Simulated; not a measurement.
Values are calculated unless marked as measured or tabulated.
Species: Rh2+. Configuration: [Kr] 4d7. Level of theory: scalar-relativistic Kohn-Sham, OLYP, spin-polarised, spherical densities, point nucleus; open shells are filled with parallel spins first (spin-orbit coupling, left out, can overturn this in heavy ions) (a radial shooting solver on a logarithmic mesh with Libxc functionals).

Normalised radial functions P(r) = r R(r), r in bohr:

```
   r/bohr * 3d down, o 4d up, + 5s down (the largest magnitude, 1.63, reaches the edge; | marks zero, & curves that meet)
 0.003501                             &+
  0.00535                             &+
  0.00824                             &+
  0.01259                             &+
   0.0194                             &+
  0.02964                             o&
  0.04565                             +o*
  0.06976                           + | o  *
   0.1075                           + |   o      *
   0.1642                             +     o             *
   0.2529                             |  +   o                   *
   0.3865                             | +o                     *
   0.5953                       o +   |             *
   0.9169               o         +   |   *
    1.401               o             *   +
    2.158                     o       *          +
    3.298                          o  *        +
     5.08                             &  +
    7.762                             &
```

3d down: eigenvalue -322.68 eV, 0 radial nodes, <r> = 0.370 bohr, 90 % of the charge inside 0.587 bohr. 4d up: eigenvalue -26.741 eV, 1 radial node at r = 0.463 bohr, <r> = 1.43 bohr, 90 % of the charge inside 2.23 bohr. 5s down (empty): eigenvalue -19.057 eV, 4 radial nodes at r = 0.0411, 0.164, 0.451, 1.18 bohr, <r> = 2.79 bohr, 90 % of the charge inside 4.06 bohr.

The calculation behind this took 0.21 s on one thread (processor not recorded).
